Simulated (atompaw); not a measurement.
## Plane-wave convergence, PAW (atompaw) potential for americium

americium (Am), PAW, made with atompaw 4.2.0.5 (LDA (PW92), scalar-relativistic). Core [Rn] 5f6, reference 6d1 7s2 7p0. Waves: 7s (bound): rc 3.00 bohr; 7s channel at 4.3 Ry: rc 3.00 bohr; 7p (bound, empty): rc 3.00 bohr; 7p channel at 0.8 Ry: rc 3.00 bohr; 6d (bound): rc 3.00 bohr; 6d channel at 0.3 Ry: rc 2.75 bohr. Local part: bessel scheme, radius 2.60 bohr. Core correction: smooth core density matched at 1.75 bohr. Augmentation charge: sinc compensation charge, radius 2.40 bohr; PAW radius 3.00 bohr; waves and projectors: custom polynom2 7 10 vanderbiltortho.

The pseudo-atom Hamiltonian at the reference potential is diagonalised in spherical Bessel functions j_l(qr) that vanish at 20 bohr, with q² up to the cutoff. All-electron valence levels (Ry): 7s -0.3400, 7p -0.0874, 6d -0.1665.

Problem. How do the lowest levels (Ry) of each channel move with the cutoff, and are there ghosts?

Solution.

```csv
cutoff (Ry),s #1,s #2,p #1,p #2,d #1,f #1,f #2,Σ f·Δε (mRy)
8,-0.3397,-0.0001,-1.6272,-0.0864,-0.1585,0.0984,0.2062,8.6
10,-0.3398,-0.0001,-1.6293,-0.0870,-0.1623,0.0984,0.2062,4.6
12,-0.3398,-0.0001,-1.6295,-0.0871,-0.1648,0.0984,0.2062,2.1
15,-0.3399,-0.0001,-1.6303,-0.0872,-0.1651,0.0984,0.2062,1.5
18,-0.3399,-0.0001,-1.6305,-0.0873,-0.1655,0.0984,0.2062,1.0
21,-0.3399,-0.0001,-1.6305,-0.0873,-0.1660,0.0984,0.2062,0.5
25,-0.3399,-0.0001,-1.6306,-0.0873,-0.1662,0.0984,0.2062,0.3
30,-0.3400,-0.0001,-1.6306,-0.0874,-0.1662,0.0984,0.2062,0.3
400,-0.3400,-0.0001,-1.6306,-0.0874,-0.1665,0.0984,0.2062,0.0
```

Result: ghost state, extra bound levels that the all-electron valence spectrum of the same l lacks: p at -22.2 eV (a true bound ghost makes a file unfit for plane-wave use); 10 mRy is reached at 8 Ry and 1 mRy at 21 Ry.

Time and hardware: the atompaw run behind this took 11 s on one thread (processor not recorded).
